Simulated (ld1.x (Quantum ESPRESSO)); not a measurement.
# U (Z = 92): excitation energies, all-electron against PAW

- Element: U (Z = 92)
- Generator: ld1.x (Quantum ESPRESSO) 7.5
- Type: PAW
- Functional: PBE
- Relativity: scalar-relativistic
- Frozen core: [Xe] 4f14
- Valence charge: 24
- Reference configuration: 5d10 5f3 6s2 6p6 6d1 7s2 7p0
- Partial waves: 6s (bound): rcut 1.85, rcutus 1.95 bohr; 7s (bound): rcut 1.85, rcutus 1.95 bohr; 6p (bound): rcut 2.90, rcutus 3.05 bohr; 7p (bound, empty): rcut 2.90, rcutus 3.05 bohr; 5d (bound): rcut 1.15, rcutus 1.40 bohr; 6d (bound): rcut 1.15, rcutus 1.40 bohr; 5f (bound): rcut 0.85, rcutus 1.10 bohr; 5f channel at 0.1 Ry: rcut 0.85, rcutus 1.10 bohr
- Local potential: all-electron potential smoothed inside 1.45 bohr (lloc = -1)
- Core correction: Bessel-smoothed model core inside 0.65 bohr
- Augmentation charge: BESSEL, radius 0.95 bohr

Energies are relative to the spin-unpolarised reference configuration 5d10 5f3 6s2 6p6 6d1 7s2 7p0; without spin polarisation the order of configurations can differ from experiment. The frozen-core shift is the all-electron ΔE with the core orbitals held at their reference shape minus the fully relaxed ΔE.

Its overlap operator is not positive definite in a basis up to 400 Ry (lowest eigenvalue p -0.35), so the file is unfit for use: the generalised eigenproblem breaks down once the basis is large enough, and its test numbers describe a broken file.

| valence configuration | charge | ΔE all-electron (eV) | error AE − PS (meV) | frozen-core shift (meV) |
| --- | --- | --- | --- | --- |
| 5d10 5f3 6s2 6p6 6d1 7s1 7p0 | +1 | 6.706 | -4.7 | +3.9 |
| 5d10 5f3 6s2 6p6 6d1 7s0 7p0 | +2 | 18.754 | -10 | +9.5 |
| 5d10 5f3 6s2 6p6 6d0 7s0 7p0 | +3 | 36.900 | -58 | +14 |
| 5d10 5f4 6s2 6p6 6d1 7s0 7p0 | +1 | 7.972 | -218 | +57 |
| 5d10 5f3 6s2 6p6 6d2 7s0 7p0 | +1 | 8.219 | -14 | +6.4 |
| 5d10 5f3 6s2 6p6 6d0 7s2 7p0 | +1 | 5.397 | -7.2 | +1.3 |
| 5d10 5f2 6s2 6p6 6d1 7s2 7p0 | +1 | 8.496 | -98 | -55 |

A variational frozen-core shift is positive and of second order in the change. This column holds negative values, so the frozen-core run of ld1.x carries numerical noise or an error of first order here, and the column gives no more than the rough size of the effect.

Note: ghost state, extra bound levels that the all-electron valence spectrum of the same l lacks: s at -110.7 eV (p not tested). A true bound ghost makes a file unfit for plane-wave use.

Time and hardware: the calculation behind this took 5.3 s (wall time) on one thread (processor not recorded).
